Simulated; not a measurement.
Cost and result for the atomization energy of `C[S][Cu-][OH2+]` (9 atoms, 8 bonds).

```xyz
9

C    -1.688   -0.650    1.138
S    -0.777    0.927    1.095
Cu    0.738    0.618   -0.342
O     2.196    0.434   -1.671
H    -2.144   -0.884    0.175
H    -1.051   -1.480    1.444
H    -2.485   -0.542    1.875
H     3.079    0.530   -1.302
H     2.132    1.046   -2.412
```

Charge 0, multiplicity 1. For Cu the d shell is correlated and the shells below it are frozen. Scalar relativity is left out up to krypton. All single points use the PBE0-D4/def2-TZVP geometry. It is one conformer, not always the lowest. Program: an electronic-structure code. All runs use 4 threads of an Arm Neoverse V2 on a shared host. Times are those of one run each, without the atoms' runs, and a repeat can differ threefold. Electronic energies, without spin–orbit coupling; frozen cores. CCSD(T)/CBS adds CCSD(T) − MP2 in def2-TZVPP to the MP2 limit, and its time is that of the two runs behind it. T1 = 0.022. With those shells the extrapolation isn't a true limit. B3LYP takes the VWN-RPA correlation (the form of Gaussian; ORCA's B3LYP/G). HSE06 is the plane-wave form, built on full-range PBE exchange.

CCSD(T)/CBS is a level of theory with its own doubt, some kJ/mol a heavy atom from the limit and from the frozen cores, so smaller differences don't rank the functionals.

```tsv
level	functions	wall time	atomization (kJ/mol)	difference from CCSD(T)/CBS	per bond
LDA (SPW92)/def2-TZVPP	238	1.2 s	3390.2	445.6	55.7
BLYP-D4/def2-TZVPP	238	2.3 s	2916.6	-28.0	-3.5
BHLYP-D4/def2-TZVPP	238	3.3 s	2799.3	-145.3	-18.2
HSE06-D4/def2-TZVPP	238	3.4 s	2908.7	-35.9	-4.5
CAM-B3LYP-D4/def2-TZVPP	238	3.6 s	2922.8	-21.8	-2.7
CCSD(T)/def2-SVP	102	4.4 s	2744.8	-199.8	-25.0
B3LYP-D4/def2-TZVPP (with forces)	238	4.5 s	2905.9	-38.7	-4.8
r2SCAN-D4/def2-TZVPP (with forces)	238	4.9 s	2948.0	3.4	0.4
ωB97X-V/def2-TZVPP	238	7.5 s	2928.7	-15.9	-2.0
ωB97M-V/def2-TZVPP (with forces)	238	12 s	2940.6	-4.0	-0.5
MP2/def2-QZVPP	434	17 s	2958.8	14.2	1.8
CCSD(T)/def2-TZVPP	238	2.2 min	2849.1	-95.5	-11.9
CCSD(T)/CBS(def2)	–	2.5 min	2944.6	0.0	0.0
```

From BLYP to BHLYP (50 % exact exchange), in def2-TZVPP and without D4, the atomization energy moves by −103.6 kJ/mol: exact exchange takes away binding that semilocal exchange gives to molecules. The D4 term adds +25.5 kJ/mol with B3LYP and +13.2 kJ/mol with PBE0; it sums over pairs of atoms, weighted by their polarisabilities, and B3LYP, whose exchange is more repulsive, gets the larger term. At CCSD(T), def2-SVP lies −199.7 kJ/mol from the extrapolated value and def2-TZVPP −95.5 kJ/mol: correlation converges slowly with the basis, and small sets miss more of it in the bonded molecule than in its fragments.
